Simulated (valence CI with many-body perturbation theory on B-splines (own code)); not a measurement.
## Og¹¹¹⁺: calculated level list

Computed by configuration interaction combined with many-body perturbation theory (CI+MBPT): five valence electrons over a frozen Dirac-Fock core [He], a basis of 11 s, 11 p, 10 d, 8 f, 5 g, 2 h functions for each j, with the one-electron correlation potential Σ1, the two-electron term Σ2, the three-electron term Σ3, Breit, model QED; selected CI, second order for the rest, scaled by the run's own slope (own B-spline code, finite nucleus).

The last digits are not significant, and no measured levels were compared; by estimate large intervals hold to a few tenths of a per cent, small ones and those within an open d or f shell to about a per cent. Among the levels kept, up to 5000 cm⁻¹ of a level comes from second order outside the variational space, and about a tenth of that is noise between levels of different J, which matters for small intervals. The start configuration was taken from a lighter ion of the sequence.

Levels 46 to 90 of 103, with energies above the lowest level, (2s^2 2p1/2^2 2p3/2) J=3/2. "Leading %" is the weight of the configuration and term that name the level; weights of strongly mixed levels are sums over their largest components and can fall short. In the jj column 3d3/2^4 stands for four electrons in 3d with j = 3/2.

```csv
No.,Configuration,Term,J,E (eV),Leading %,Second component,Leading jj
46,2s2.2p2.5d,2D,5/2,38440,38,17 % 2s2.2p2.5d 4D,2s^2 2p1/2^2 5d5/2 (100 %)
47,2s2.2p2.5f,2F°,5/2,38451,43,29 % 2s2.2p2.5f 4G°,2s^2 2p1/2^2 5f5/2 (100 %)
48,2s2.2p2.5f,2F°,7/2,38532,39,17 % 2s2.2p2.5f 2G°,2s^2 2p1/2^2 5f7/2 (100 %)
49,2s2.2p2.5g,2G,7/2,38533,42,27 % 2s2.2p2.5g 4H,2s^2 2p1/2^2 5g7/2 (100 %)
50,2s2.2p2.5g,2G,9/2,38580,39,17 % 2s2.2p2.5g 4F,2s^2 2p1/2^2 5g9/2 (100 %)
51,2s2.2p2.6s,4P,1/2,39939,45,33 % 2s2.2p2.6s 2S,2s^2 2p1/2^2 6s (100 %)
52,2s2.2p2.6p,2P°,1/2,39954,48,37 % 2s2.2p2.6p 4D°,2s^2 2p1/2^2 6p1/2 (100 %)
53,2s2.2p2.3p,4D°,5/2,40301,49,37 % 2s2.2p2.3p 4P°,2s^2 2p1/2 2p3/2 3p3/2 (100 %)
54,2s2.2p2.3p,2F°,7/2,40301,66,34 % 2s2.2p2.3p 4D°,2s^2 2p1/2 2p3/2 3p3/2 (100 %)
55,2s2.2p2.3p,2D°,3/2,40305,51,23 % 2s2.2p2.3p 2P°,2s^2 2p1/2 2p3/2 3p3/2 (100 %)
56,2s2.2p2.3p,2P°,1/2,40305,38,29 % 2s2.2p2.3p 4P°,2s^2 2p1/2 2p3/2 3p3/2 (100 %)
57,2s2.2p2.3p,2D°,5/2,40363,68,14 % 2s2.2p2.3p 2F°,2s^2 2p1/2 2p3/2 3p3/2 (100 %)
58,2s2.2p2.3p,4S°,3/2,40363,37,20 % 2s2.2p2.3p 2D°,2s^2 2p1/2 2p3/2 3p3/2 (100 %)
59,2s2.2p2.3p,2P°,1/2,40420,87,9 % 2s2.2p2.3p 4D°,2s^2 2p1/2 2p3/2 3p3/2 (100 %)
60,2s2.2p2.6p,2P°,3/2,40470,37,19 % 2s2.2p2.6p 4D°,2s^2 2p1/2^2 6p3/2 (100 %)
61,2s2.2p2.3d,2F,5/2,40482,45,44 % 2s2.2p2.3d 4F,2s^2 2p1/2 2p3/2 3d3/2 (100 %)
62,2s2.2p2.6d,2D,3/2,40484,36,28 % 2s2.2p2.6d 4F,2s^2 2p1/2^2 6d3/2 (90 %)
63,2s2.2p2.3d,4F,3/2,40490,38,24 % 2s2.2p2.3d 2P,2s^2 2p1/2 2p3/2 3d3/2 (90 %)
64,2s2.2p2.3d,2G,7/2,40492,59,25 % 2s2.2p2.3d 2F,2s^2 2p1/2 2p3/2 3d3/2 (100 %)
65,2s2.2p2.3d,4D,1/2,40509,68,17 % 2s2.2p2.3d 2P,2s^2 2p1/2 2p3/2 3d3/2 (100 %)
66,2s2.2p2.3d,2D,5/2,40511,39,22 % 2s2.2p2.3d 2F,2s^2 2p1/2 2p3/2 3d3/2 (98 %)
67,2s2.2p2.3d,2D,3/2,40517,48,20 % 2s2.2p2.3d 2P,2s^2 2p1/2 2p3/2 3d3/2 (100 %)
68,2s2.2p2.3d,2P,1/2,40541,39,26 % 2s2.2p2.3d 2S,2s^2 2p1/2 2p3/2 3d3/2 (99 %)
69,2s2.2p2.6d,2D,5/2,40592,37,17 % 2s2.2p2.6d 4D,2s^2 2p1/2^2 6d5/2 (98 %)
70,2s2.2p2.6f,2F°,5/2,40596,43,29 % 2s2.2p2.6f 4G°,2s^2 2p1/2^2 6f5/2 (100 %)
71,2s2.2p2.6f,2F°,7/2,40644,39,17 % 2s2.2p2.6f 2G°,2s^2 2p1/2^2 6f7/2 (100 %)
72,2s2.2p2.6g,2G,7/2,40645,42,27 % 2s2.2p2.6g 4H,2s^2 2p1/2^2 6g7/2 (100 %)
73,2s2.2p2.6g,2G,9/2,40672,39,17 % 2s2.2p2.6g 4F,2s^2 2p1/2^2 6g9/2 (100 %)
74,2s2.2p2.6h,2H°,9/2,40672,42,26 % 2s2.2p2.6h 4I°,2s^2 2p1/2^2 6h9/2 (100 %)
75,2s2.2p2.6h,2H°,11/2,40690,39,18 % 2s2.2p2.6h 4G°,2s^2 2p1/2^2 6h11/2 (100 %)
76,2s.2p3.3p,4D,7/2,40745,52,23 % 2s.2p3.3p 6P,2s 2p1/2^2 2p3/2 3p3/2 (100 %)
77,2s.2p3.3p,2P,3/2,40773,33,27 % 2s.2p3.3p 4P,2s 2p1/2^2 2p3/2 3p3/2 (100 %)
78,2s.2p3.3p,4P,5/2,40807,39,20 % 2s.2p3.3p 2D,2s 2p1/2^2 2p3/2 3p3/2 (100 %)
79,2s.2p3.3p,2P,1/2,40823,42,21 % 2s.2p3.3p 2S,2s 2p1/2^2 2p3/2 3p3/2 (99 %)
80,2s.2p3.3d,4D°,5/2,40930,29,15 % 2s.2p3.3d 6D°,2s 2p1/2^2 2p3/2 3d3/2 (100 %)
81,2s.2p3.3d,2F°,7/2,40937,30,21 % 2s.2p3.3d 4F°,2s 2p1/2^2 2p3/2 3d3/2 (100 %)
82,2s.2p3.3d,4D°,3/2,40946,30,20 % 2s.2p3.3d 4P°,2s 2p1/2^2 2p3/2 3d3/2 (100 %)
83,2s.2p3.3p,2D,5/2,40949,36,22 % 2s.2p3.3p 4P,2s 2p1/2^2 2p3/2 3p3/2 (100 %)
84,2s.2p3.3d,4P°,1/2,40965,46,22 % 2s.2p3.3d 6D°,2s 2p1/2^2 2p3/2 3d3/2 (100 %)
85,2s.2p3.3p,2P,3/2,40986,40,23 % 2s.2p3.3p 2D,2s 2p1/2^2 2p3/2 3p3/2 (100 %)
86,2s.2p3.3p,4P,1/2,40993,36,27 % 2s.2p3.3p 2P,2s 2p1/2^2 2p3/2 3p3/2 (100 %)
87,2s.2p3.3d,2D°,3/2,41118,42,17 % 2s.2p3.3d 4D°,2s 2p1/2^2 2p3/2 3d3/2 (100 %)
88,2s.2p3.3d,2F°,5/2,41121,38,20 % 2s.2p3.3d 4G°,2s 2p1/2^2 2p3/2 3d3/2 (100 %)
89,2s.2p3.3d,2P°,1/2,41142,44,43 % 2s.2p3.3d 4D°,2s 2p1/2^2 2p3/2 3d3/2 (100 %)
90,2s2.2p2.3d,4D,7/2,41291,49,35 % 2s2.2p2.3d 4F,2s^2 2p1/2 2p3/2 3d5/2 (100 %)
```

Run time: the calculation behind this needed 81 s on one thread of Arm Neoverse V1. The host was shared with other jobs.
